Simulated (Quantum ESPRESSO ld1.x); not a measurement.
Bk III, 95 electrons, occupied as [Rn] 5f8 7s1 (not the ground configuration). All-electron calculation, Dirac Kohn-Sham, PBEsol, spin-unpolarised, spherical densities, point nucleus; open shells fill j = l - 1/2 first. Program: ld1.x of Quantum ESPRESSO 7.5.

Radial electron density D(r) = 4 pi r^2 rho(r):

| r (bohr) | D(r) (e/bohr) |
|---|---|
| 0.002115 | 72.55 |
| 0.002482 | 84.62 |
| 0.002913 | 97.50 |
| 0.003391 | 110.1 |
| 0.003979 | 123.1 |
| 0.004632 | 134.5 |
| 0.005436 | 144.6 |
| 0.006379 | 151.8 |
| 0.007426 | 155.2 |
| 0.008715 | 154.8 |
| 0.01015 | 151.0 |
| 0.01191 | 144.7 |
| 0.01397 | 138.3 |
| 0.01627 | 135.1 |
| 0.01909 | 137.3 |
| 0.02222 | 146.1 |
| 0.02608 | 161.2 |
| 0.0306 | 177.7 |
| 0.03562 | 188.4 |
| 0.04181 | 189.0 |
| 0.04867 | 178.9 |
| 0.05711 | 163.5 |
| 0.06702 | 154.6 |
| 0.07803 | 159.7 |
| 0.09156 | 175.8 |
| 0.1075 | 186.9 |
| 0.1251 | 178.6 |
| 0.1468 | 151.2 |
| 0.1709 | 125.9 |
| 0.2005 | 119.8 |
| 0.2353 | 131.8 |
| 0.274 | 137.9 |
| 0.3215 | 120.9 |
| 0.3743 | 89.36 |
| 0.4392 | 61.05 |
| 0.5155 | 49.01 |
| 0.6001 | 46.50 |
| 0.7042 | 42.48 |
| 0.8198 | 34.71 |
| 0.962 | 25.91 |
| 1.129 | 19.29 |
| 1.314 | 14.69 |
| 1.542 | 10.50 |
| 1.796 | 6.891 |
| 2.107 | 3.919 |
| 2.473 | 2.041 |
| 2.879 | 1.088 |
| 3.378 | 0.5785 |
| 3.933 | 0.3079 |
| 4.615 | 0.1365 |
| 5.416 | 0.04720 |
| 6.305 | 0.01273 |
| 7.399 | 0.002180 |
| 8.613 | 0.0002675 |

D(r) has 4 maxima, at r = 0.00792, 0.0389, 0.109, 0.267 bohr, and minima at 0.0167, 0.0687, 0.193 bohr, inside which lie 2.09, 10.85, 30.28 electrons.

Cost: the run behind this took 1.2 s on one thread (processor not recorded).
